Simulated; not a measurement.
`N=C[CH2][SnH3]` → `[CH2]` (triplet) + `N=[CH][SnH3]`  (formal loss of a carbene)

Isolated molecules relaxed with PBE0-D4/def2-TZVP; ΔE leaves out vibrations. CCSD(T)/CBS is the MP2 limit (def2-TZVPP, def2-QZVPP) plus CCSD(T) − MP2 in def2-TZVPP, frozen cores. This one scheme is used for every species. Functionals use def2-TZVPP. Triplets are unrestricted, without spin–orbit coupling. Elements past krypton have def2 core potentials. For Sn outer-core shells are correlated without core-valence functions, which leaves a few kJ/mol of doubt a bond. Each species was taken in one conformer, which may not be the lowest.

`N=C[CH2][SnH3]`:

Z-matrix (Å, degrees):
```
C
C 1 1.476
Sn 1 2.167 2 109.9
H 1 1.091 2 111.8 3 118.2
H 1 1.090 2 110.9 3 -118.3
N 2 1.268 1 122.1 3 98.4
H 2 1.100 1 115.3 3 -80.1
H 3 1.703 1 109.0 2 -68.0
H 3 1.708 1 109.0 2 52.1
H 3 1.708 1 108.9 2 171.4
H 6 1.018 2 110.9 1 -178.5
```

`[CH2]` (triplet):

```xyz
3

C     0.005   -0.274    0.032
H    -0.225    0.245    0.949
H     0.219    0.029   -0.981
```

`N=[CH][SnH3]`:

Z-matrix (Å, degrees):
```
Sn
C 1 2.158
H 1 1.709 2 109.2
H 1 1.709 2 109.2 3 -118.2
H 1 1.700 2 108.6 3 120.9
N 2 1.265 1 118.6 3 -120.1
H 2 1.101 1 118.9 3 59.9
H 6 1.024 2 111.7 1 180.0
```

Task: Is it downhill or uphill in electronic energy at CCSD(T)/CBS, and by how much? (Best estimate.)

Result: Computed: Uphill: ΔE = +4.94 eV.

Task: What do these levels give: ωB97X-V, ωB97M-V, B2PLYP, PBE, CCSD/def2-TZVPP, CCSD/CBS(def2)? (Estimate.)

Result: the program gave: ωB97X-V 5.02, ωB97M-V 4.94, B2PLYP 4.83, PBE 4.93, CCSD/def2-TZVPP 4.68, CCSD/CBS(def2) 4.82 eV.

Largest T1 diagnostic among the species: 0.014.

From PBE to PBE0 (25 % exact exchange), in def2-TZVPP and without D4, ΔE moves by −0.07 eV. The D4 term adds +0.12 eV with B3LYP and +0.06 eV with PBE0; it sums over pairs of atoms, weighted by their polarisabilities, and B3LYP, whose exchange is more repulsive, gets the larger term. In def2-TZVPP, CCSD(T) changes the Hartree–Fock value by +1.43 eV (the triples alone add +0.12 eV) and MP2 changes it by +1.63 eV.

B3LYP here is the variant with VWN-RPA as its local correlation; programs differ in this.

Wall times of runs on species here (3 to 11 atoms): PBE0-D4/def2-TZVPP single point (3 runs), 0.5 to 2.6 s each on 2 to 4 threads; CCSD(T)/def2-QZVPP single point, 5.5 s on 2 threads; wB97X-V/def2-TZVPP single point (3 runs), 0.96 to 8.5 s each on 2 to 4 threads; MP2/def2-QZVPP single point (2 runs), 18 to 20 s each on 2 to 4 threads; PBE0-D4/def2-TZVP relaxation (3 runs), 2.4 to 25 s each on 2 to 4 threads; CCSD(T)/def2-TZVPP single point (3 runs), 1 s to 2.7 min each on 2 to 4 threads. They ran on AMD EPYC 7R13 or Arm Neoverse V1. The hosts were shared with other jobs. The program was a development build.
